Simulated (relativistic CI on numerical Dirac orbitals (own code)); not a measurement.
Radial parameters of Db⁹¹⁺

Calculated at this level of theory: Dirac-Coulomb-Breit CI, separate exchange-only KLI orbitals for each configuration, QED by a radiative potential, unscaled Slater integrals (own radial code, finite nucleus).

Slater integrals F^k, G^k are unscaled and averaged over j, outside the closed core [Ne]; ζ comes from projecting the Hamiltonian with its Breit term on Σ l·s of the shell.

- 3s²3p²: F^2(3p,3p) = 815140, ζ(3p) = 1.1285e+07 cm⁻¹; <r>(3p) = 0.1157, <r^2>(3p) = 0.01571 (bohr units).
- 3s²3p3d: ζ(3p) = 1.1285e+07, F^2(3p,3d) = 835370, G^1(3p,3d) = 873500, G^3(3p,3d) = 585040, ζ(3d) = 1.308e+06 cm⁻¹; <r>(3p) = 0.1157, <r^2>(3p) = 0.01571, <r>(3d) = 0.1058, <r^2>(3d) = 0.01291 (bohr units).
- 3s3p³: F^2(3p,3p) = 815050, G^1(3s,3p) = 1.0643e+06, ζ(3p) = 1.1288e+07 cm⁻¹; <r>(3s) = 0.1125, <r^2>(3s) = 0.01462, <r>(3p) = 0.1157, <r^2>(3p) = 0.01571 (bohr units).

Averages of the first 10 configurations, taken without configuration mixing, which lowers the lowest level and can move excited configurations by several eV; other configurations of the list can lie among them:

| Configuration | Parity | States | Average energy above the lowest level (eV) |
| --- | --- | --- | --- |
| 3s²3p² | even | 15 | 2789.1 |
| 3s²3p3d | odd | 60 | 4090.5 |
| 3s3p³ | odd | 40 | 4503.3 |
| 3s²3d² | even | 45 | 5405.9 |
| 3p⁴ | even | 15 | 6255.2 |
| 3s3p²3d | even | 300 | 5788.4 |
| 3p²3d² | even | 675 | 8806.7 |
| 3s3p3d² | odd | 540 | 7087.4 |
| 3p³3d | odd | 200 | 7524.0 |
| 3s²3d4s | even | 20 | 10135.3 |

Cost: the run behind this took 0.48 s of wall time on one thread (processor not recorded).
